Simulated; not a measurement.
The numbers below are computed, except where a source is named.
All-electron atom: Ra56+ in [Ar] 3d10 4s2 4p2. Level of theory: non-relativistic Kohn-Sham, PBE, spin-polarised, spherical densities, point nucleus; open shells are filled with parallel spins first (spin-orbit coupling, left out, can overturn this in heavy ions); relativity is left out, which matters for an element this heavy (a radial shooting solver on a logarithmic mesh with Libxc functionals).

Unscreened Slater integrals over Kohn-Sham orbitals (hartree). They are taken over the spin-up orbitals.

F0(4p,4p): 2.6922
F2(4p,4p): 1.4000
F0(4p,4s): 2.6681
G1(4p,4s): 1.7821
F0(4p,3d): 3.4132
F2(4p,3d): 0.99134
G1(4p,3d): 0.31989
G3(4p,3d): 0.32461
F0(4p,3p): 3.3264
F2(4p,3p): 1.0853
G0(4p,3p): 0.28920
G2(4p,3p): 0.35121
F0(4s,4s): 2.6468
F0(4s,3d): 3.3481
G2(4s,3d): 0.30055
F0(4s,3p): 3.2669
G1(4s,3p): 0.33946
F0(3d,3d): 6.2580
F2(3d,3d): 3.2339
F4(3d,3d): 2.0915
F0(3d,3p): 5.7072
F2(3d,3p): 2.7257
G1(3d,3p): 2.8310
G3(3d,3p): 1.9122
F0(3p,3p): 5.3835
F2(3p,3p): 2.7165

Derived for the open shells (J is the average intra-shell exchange parameter used in DFT+U). 4p: J = F2/5 = 0.2800 hartree.

Timing: the run behind this took 0.13 s of wall time on one thread (processor not recorded).
